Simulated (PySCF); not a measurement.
## Heteronuclear NMR

Atoms are numbered as in `[CH3:1][CH2:2][S:3][C:4](=[O:5])[C:6]([F:7])([F:8])[F:9]`. Hydrogens are named by the atom that carries them.

PySCF 2.14.0 with density-fitted response routines calculation with coordinates at the PBE0-D3(BJ)/def2-TZVP level and σ from GIAO-B97-2/pcSseg-2; relativity neglected, one averaged value for each set of equivalent atoms, one computed conformer, in vacuum.

Q: What are the ¹⁹F shifts?

A: 
```json
{"atoms": "F7/F8/F9", "environment": "fluorine of a CF3 group", "σ (ppm)": "263.5", "δ (ppm)": "-77.2"}
```

Shieldings were converted by a linear fit to measured shifts: ¹⁹F: δ = 163.32 − 0.949σ +9.6 on sp3 carbon (rms 4.2 ppm, 161 shifts, 5.7 ppm with the 8 outliers that the fit left out vs CFCl3, solution or neat liquid). A few per cent of atoms miss by over 2 rms, more outside the fitted compound classes.

On a 400 MHz spectrometer ¹⁹F resonates near 376.4 MHz, so 1 ppm is 376.4 Hz.

Q: Predict the ¹⁷O NMR data.

A: 
```csv
atoms,environment,σ (ppm),δ (ppm)
O5,carbonyl oxygen,-239.7,501.0
```

Shieldings were converted by a linear fit to measured shifts: ¹⁷O: δ = 274.03 − 0.947σ (rms 12.2 ppm, 99 shifts vs liquid water, solution or neat liquid). Occasional misses reach two or three times the rms, and more in compound classes unlike the fitted ones.

On a 300 MHz spectrometer ¹⁷O resonates near 40.7 MHz, so 1 ppm is 40.7 Hz.

Cost: the B97-2/pcSseg-2 NMR shielding run behind this (14 atoms in its input) needed 27 s of wall time on 2 threads of AMD EPYC 9R45, with a peak memory of 2.6 GiB. The host was shared, so the time is rough.
